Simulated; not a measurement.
Values are calculated unless marked as measured or tabulated.
Problem. The polonium ion Po4+, configuration [Kr] 4d10 4f14 5s2 5p5.75 5d10 6s2 7s0.25 (fractional occupations, a model configuration). Code: a radial shooting solver on a logarithmic mesh with Libxc functionals. Model: Dirac Kohn-Sham, PBEsol, spin-unpolarised, spherical densities, finite nucleus; open shells fill j = l - 1/2 first; Fermi nuclear charge, rms radius 5.5628 fm. Some entries of the table are withheld. Estimate them.

orbital  occ.  eigenvalue (eV)  r(max) (bohr)  <r^2> (bohr^2)
1s1/2       2        -93049.02       0.009483       0.0003359
2s1/2       2        -16816.78        0.05550        0.005022
2p1/2       2              (1)        0.04041        0.003518
2p3/2       4              (2)        0.04836        0.004696
3s1/2       2              (3)         0.1562         0.03251
3p1/2       2        -3822.679         0.1453         0.02945
3p3/2       4        -3271.207         0.1613         0.03574
3d3/2       4              (4)         0.1249         0.02716
3d5/2       6              (5)         0.1293         0.02886
4s1/2       2        -990.5286         0.3502          0.1548
4p1/2       2        -862.6909         0.3472          0.1563
4p3/2       4        -725.7587         0.3794          0.1867
4d3/2       4        -517.2544         0.3697             (6)
4d5/2       6        -491.6921         0.3793             (7)
4f5/2       6        -220.4038         0.3323          0.2159
5s1/2       2        -215.1157         0.7535          0.7324
4f7/2       8        -214.4191         0.3367          0.2219
5p1/2       2        -169.8970         0.7858          0.8264
5p3/2    3.75        -142.4802         0.8608           1.001
5d3/2       4         -78.1799         0.9771           1.458
5d5/2       6         -74.5902          1.005           1.550
6s1/2       2              (8)          1.709             (9)
7s1/2    0.25         -24.0635          3.661           15.85

Solution. 
(1) 2p1/2 eigenvalue (eV): -16176.57
(2) 2p3/2 eigenvalue (eV): -13721.72
(3) 3s1/2 eigenvalue (eV): -4114.528
(4) 3d3/2 eigenvalue (eV): -2790.805
(5) 3d5/2 eigenvalue (eV): -2674.294
(6) 4d3/2 <r^2> (bohr^2): 0.1921
(7) 4d5/2 <r^2> (bohr^2): 0.2024
(8) 6s1/2 eigenvalue (eV): -55.4523
(9) 6s1/2 <r^2> (bohr^2): 3.867

Run time: the run behind this took 0.18 s of wall time on one thread (processor not recorded).
